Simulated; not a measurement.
Q: The uranium ion U2+ is in [Rn] 5f(5/2: 4, 7/2: 0). All-electron calculation, Dirac Kohn-Sham, relativistic LDA (MacDonald-Vosko exchange, VWN5 correlation), spin-unpolarised, spherical densities, finite nucleus; Fermi nuclear charge, rms radius of each element as measured or else 0.836 A^(1/3) + 0.57 fm. Program: a radial shooting solver on a logarithmic mesh with Libxc functionals. Sub-shells are occupied by j as written (lower j first in brackets). One electron is removed from 6p1/2, 6p3/2, 6s1/2, 5f5/2 in turn, with full relaxation. Which removal costs least, and what does each cost?

A: 5f5/2 19.847 eV; 6p3/2 37.166 eV; 6p1/2 46.101 eV; 6s1/2 63.633 eV. The 5f5/2 electron leaves first.

Time and hardware: 5 timed runs behind this needed 0.2 to 0.21 s of wall time each (median 0.21 s), on one thread (processor not recorded).
